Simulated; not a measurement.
C10H8CrO3S⁺, that is Cr(C6H5SMe)(CO)3 with one electron fewer. The state is a doublet with charge 1. Geometry PBE-D4/def2-SVP; atoms count from 1.

Cartesian coordinates in Å:
```
Cr -0.277 1.009 -0.645
C 0.831 -0.817 0.401
S 1.492 -1.076 1.989
C 0.125 -1.818 2.923
C 1.662 -0.117 -0.538
C 1.262 0.016 -1.899
C 0.001 -0.465 -2.332
C -0.900 -0.982 -1.368
C -0.504 -1.133 -0.002
H 0.547 -2.012 3.928
H -0.194 -2.780 2.480
H -0.724 -1.114 3.025
H 2.647 0.257 -0.222
H 1.944 0.502 -2.613
H -0.315 -0.340 -3.378
H -1.914 -1.286 -1.666
H -1.222 -1.550 0.715
C -2.089 1.493 -0.575
O -3.207 1.774 -0.526
C 0.395 2.660 -1.235
O 0.825 3.668 -1.594
C -0.208 1.809 1.045
O -0.177 2.304 2.088
```

Single mean-field runs in def2-TZVP are fitted with def2-universal-jkfit.

Question: Estimate the Mulliken populations from the PBE0/def2-TZVP orbitals of the program.

Answer: 
```
atom  charge (e)  spin (α − β)  d electrons
 Cr1        0.00          1.10         4.97
  C2        0.11          0.00            –
  S3        0.08          0.01            –
  C4       -0.41          0.00            –
  C5       -0.07         -0.02            –
  C6       -0.14         -0.02            –
  C7       -0.02          0.03            –
  C8       -0.14         -0.03            –
  C9       -0.12         -0.02            –
 H10        0.20          0.00            –
 H11        0.18          0.00            –
 H12        0.17          0.00            –
 H13        0.19          0.00            –
 H14        0.19          0.00            –
 H15        0.19          0.00            –
 H16        0.19          0.00            –
 H17        0.19          0.00            –
 C18        0.12         -0.05            –
 O19       -0.04          0.04            –
 C20        0.12         -0.05            –
 O21       -0.04          0.04            –
 C22        0.09         -0.04            –
 O23       -0.04          0.01            –
```
Mulliken values depend strongly on the basis.

Question: Where does the spin sit?

Answer: Summed by element: Cr 1.10, C -0.20, S 0.01, H 0.00, O 0.08, of 1 unpaired in all. Largest on single atoms: Cr1 1.10, C20 -0.05, C18 -0.05.

Question: And the Mayer bond orders between heavy atoms (over 0.3)?

Answer: Cr1–C5 0.35 (2.24 Å); Cr1–C6 0.41 (2.22 Å); Cr1–C8 0.42 (2.21 Å); Cr1–C9 0.34 (2.25 Å); Cr1–C18 0.98 (1.88 Å); Cr1–C20 0.98 (1.88 Å); Cr1–C22 1.00 (1.87 Å); C2–S3 1.31 (1.74 Å); C2–C5 1.13 (1.44 Å); C2–C9 1.12 (1.43 Å); S3–C4 1.04 (1.81 Å); C5–C6 1.19 (1.42 Å); C6–C7 1.23 (1.42 Å); C7–C8 1.25 (1.42 Å); C8–C9 1.18 (1.43 Å); C18–O19 2.32 (1.15 Å); C20–O21 2.32 (1.15 Å); C22–O23 2.32 (1.15 Å).
